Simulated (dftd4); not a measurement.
C₆H₁₈Al₂, singlet, at a GFN2-xTB geometry (such geometries of metal compounds can be far from the true shape); D4 for r2scan (dftd4 4.2.0).

Input for dftd4:
```
$ dftd4 mol.xyz --func r2scan --charge 0 --json dftd4.json --noedisp --property

# file mol.xyz
26

Al     1.30599286    -0.08017043     0.01531952
Al    -1.30736657     0.08023569     0.00588035
C      0.00057268     1.71120232    -0.42557750
H      0.86744926     2.19976684     0.04693203
H     -0.82879450     2.41348977    -0.24263671
H      0.18047921     1.76550910    -1.50893771
C      1.89649840     0.01391851     1.91168288
H      1.99810478    -0.96473637     2.39113939
H      1.23044911     0.59948281     2.55325096
H      2.88311713     0.48529869     1.98551552
C      2.64066906    -0.01671190    -1.46120642
H      3.37124156    -0.82816706    -1.36730248
H      3.23062863     0.90714505    -1.45569230
H      2.22105639    -0.10462188    -2.46943529
C      0.00123207    -1.70726679    -0.44013061
H     -0.86805000    -2.19964010     0.02397886
H      0.82957574    -2.41122777    -0.25911420
H     -0.17327223    -1.75234429    -1.52479733
C     -1.90585777    -0.03170777     1.89851792
H     -2.87645765    -0.53576786     1.96889671
H     -2.04230282     0.94360784     2.37617745
H     -1.22317578    -0.59380582     2.54360432
C     -2.63190575     0.03050754    -1.48011790
H     -3.22091924    -0.89390715    -1.48852803
H     -2.20460380     0.12908879    -2.48414934
H     -3.36391944     0.84032987    -1.38351006
```

It wrote (shortened):

```
                    ____  _____ _____     ____  _  _
      -------------|  _ \|  ___|_   _|---|  _ \| || |------------
     |             | | | | |_    | | ___ | | | | || |_           |
     |             | |_| |  _|   | ||___|| |_| |__   _|          |
     |             |____/|_|     |_|     |____/   |_|            |
     |             ===================================           |
     |            E. Caldeweyher, S. Ehlert & S. Grimme          |
     |          Mulliken Center for Theoretical Chemistry        |
     |                    University of Bonn                     |
      -----------------------------------------------------------

Rational (Becke-Johnson) damping: r2scan-D4-ATM
---------------------
  s6         1.0000
  s8         0.6019
  s9         1.0000
  a1         0.5156
  a2         5.7734
 alp        16.0000
--------------------

Atomic data, radii in Ångström:
------------------------------------------------------
   Z          R(cov)      r4/r2   hardness         EN
------------------------------------------------------
  13 Al       1.5067     2.9910     0.2635     1.6100
   6 C        1.0000     1.6431     0.4220     2.5500
   1 H        0.4267     1.0622     0.4726     2.2000
------------------------------------------------------

Atomic reference systems (in atomic units):
----------------------------------------------------------------------------
   Z        #      CN     q+Z       C6(AA)   #      CN     q+Z       C6(AA)
----------------------------------------------------------------------------
  13 Al     1  0.0000 13.0000     552.5530   2  0.8657 13.0371     439.2396
            3  1.7326 13.0508     252.6789   4  2.6154 13.0529     148.1048
   6 C      1  0.0000  6.0000      49.3833   2  0.9189  5.8288      52.1688
            3  1.9079  5.8579      35.6972   4  2.8312  5.7775      35.8445
            5  3.7487  5.7435      28.6317   6  2.9183  5.8956      32.2504
            7  0.8556  6.2103      25.6194
   1 H      1  0.0000  1.0000       7.6362   2  0.8942  1.0000       3.0374
----------------------------------------------------------------------------

Atomic properties (in atomic units):
----------------------------------------------------------------------------
     #    Z              CN          q      C6(AA)        C8(AA)   alpha(0)
----------------------------------------------------------------------------
     1   13 Al       4.1171     0.2249    142.1183    13620.7530    23.2143
     2   13 Al       4.1174     0.2249    142.1187    13620.7922    23.2144
     3    6 C        4.2921    -0.2820     29.2851      846.9758     7.7822
     4    1 H        0.9378     0.0712      2.0704       25.0279     2.2497
     5    1 H        0.9280     0.0708      2.0760       25.0951     2.2530
     6    1 H        0.9233     0.0723      2.0608       24.9117     2.2450
     7    6 C        3.6086    -0.3187     30.9694      895.6883     8.1201
     8    1 H        0.9240     0.0801      1.9781       23.9116     2.1994
     9    1 H        0.9240     0.0811      1.9677       23.7860     2.1937
    10    1 H        0.9239     0.0798      1.9815       23.9528     2.2013
    11    6 C        3.6079    -0.3182     30.9608      895.4391     8.1198
    12    1 H        0.9239     0.0796      1.9830       23.9716     2.2022
    13    1 H        0.9238     0.0793      1.9859       24.0068     2.2038
    14    1 H        0.9239     0.0797      1.9818       23.9568     2.2015
    15    6 C        4.2923    -0.2820     29.2852      846.9777     7.7822
    16    1 H        0.9378     0.0712      2.0704       25.0280     2.2497
    17    1 H        0.9280     0.0708      2.0759       25.0947     2.2530
    18    1 H        0.9233     0.0723      2.0608       24.9121     2.2450
    19    6 C        3.6086    -0.3187     30.9682      895.6539     8.1199
    20    1 H        0.9239     0.0797      1.9818       23.9562     2.2015
    21    1 H        0.9240     0.0801      1.9780       23.9109     2.1994
    22    1 H        0.9240     0.0812      1.9669       23.7763     2.1932
    23    6 C        3.6079    -0.3182     30.9613      895.4532     8.1199
    24    1 H        0.9238     0.0793      1.9859       24.0063     2.2038
    25    1 H        0.9239     0.0797      1.9819       23.9583     2.2016
    26    1 H        0.9239     0.0796      1.9829       23.9702     2.2021
----------------------------------------------------------------------------

Molecular properties (in atomic units):
----------------------------------------
 molecular C6                6685.5064
 molecular C8              245022.4728
----------------------------------------

Dispersion energy:      -6.9121534779860E-03 Eh

[Info] JSON dump of results written to 'dftd4.json'
```
